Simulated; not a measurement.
Reactions of `C[SiH](C)[AlH][NH2]`.

Calculated with an electronic-structure code (gas phase, PBE0-D4/def2-TZVP geometries, no zero-point term in ΔE). CCSD(T)/CBS is the MP2 limit (def2-TZVPP, def2-QZVPP) plus CCSD(T) − MP2 in def2-TZVPP, frozen cores. This one scheme is used for every species. DFT in def2-TZVPP. B3LYP here is the variant with VWN-RPA as its local correlation; programs differ in this. Open shells (•) are unrestricted, without spin–orbit coupling. Elements past krypton have def2 core potentials. For Br, Ga, Sn outer-core shells are correlated without core-valence functions, which leaves a few kJ/mol of doubt a bond. Scalar relativity is left out up to krypton. Each species was taken in one conformer, which may not be the lowest.

```
                                                                         reaction  CCSD(T)/CBS(def2) (kJ/mol)
                    `C[SiH](C)[AlH][NH2]` + CH₃OH → `C[O][AlH][NH2]` + `C[SiH2]C`                           ?
    `C[SiH](C)[AlH][NH2]` + `[NH2][GaH2]` → `C[SiH](C)[NH][GaH2]` + `[NH2][AlH2]`                         -70
`C[SiH](C)[AlH][NH2]` + `BOC[SiH2]Cl` → `BO[SiH](C)C` + `[NH2][AlH][CH2][SiH2]Cl`                        -234
                      `C[SiH](C)[AlH][NH2]` + H₂O → `[NH2][AlH][OH]` + `C[SiH2]C`                        -141
                               `C[SiH](C)[AlH][NH2]` → `[NH2][AlH]`• + `C[SiH]C`•                         307
                      `C[SiH](C)[AlH][NH2]` + HBr → `C[SiH](C)Br` + `[NH2][AlH2]`                           ?
  `C[SiH](C)[AlH][NH2]` + `[GaH2][SnH3]` → `C[SiH](C)[SnH3]` + `[NH2][AlH][GaH2]`                           ?
                                   `C[SiH](C)[AlH][NH2]` → `C[SiH](N)[CH2][AlH2]`                          32
             `C[SiH](C)[AlH][NH2]` + `[SnH4]` → `C[SiH](C)[SnH3]` + `[NH2][AlH2]`                         -36
                             `C[SiH](C)[AlH][NH2]` + H₂ → `C[SiH](C)[AlH2]` + NH₃                          84
```

Q: Fill in the missing values. (Estimate.)

A: The calculation gave: `C[SiH](C)[AlH][NH2]` + CH₃OH → `C[O][AlH][NH2]` + `C[SiH2]C`: -138.6 kJ/mol; `C[SiH](C)[AlH][NH2]` + HBr → `C[SiH](C)Br` + `[NH2][AlH2]`: -115.6 kJ/mol; `C[SiH](C)[AlH][NH2]` + `[GaH2][SnH3]` → `C[SiH](C)[SnH3]` + `[NH2][AlH][GaH2]`: +0.5 kJ/mol.

Largest T1 diagnostic: 0.015, for `[NH2][AlH]`•.

Wall times of runs on species here (2 to 15 atoms): PBE0-D4/def2-TZVPP single point (24 runs), 0.05 to 6 s each on 2 to 4 threads, plus one NVIDIA H100 GPU for 2 of the runs; CCSD(T)/def2-TZVPP single point (24 runs), 0.1 s to 21 min each on 2 to 4 threads, plus one NVIDIA H100 GPU for 3 of the runs; PBE0-D4/def2-TZVP relaxation (24 runs), 0.15 to 83 s each on 2 to 4 threads, plus one NVIDIA H100 GPU for 2 of the runs; PBE0-D4/def2-TZVP vibrational analysis (18 runs), 0.15 s to 5 min each on 2 to 4 threads, plus one NVIDIA H100 GPU for one of the runs. They ran on various AMD EPYC, Arm Neoverse and Intel Xeon processors (where recorded). Some hosts and some GPUs were shared, so the times are rough. The program was a development build.
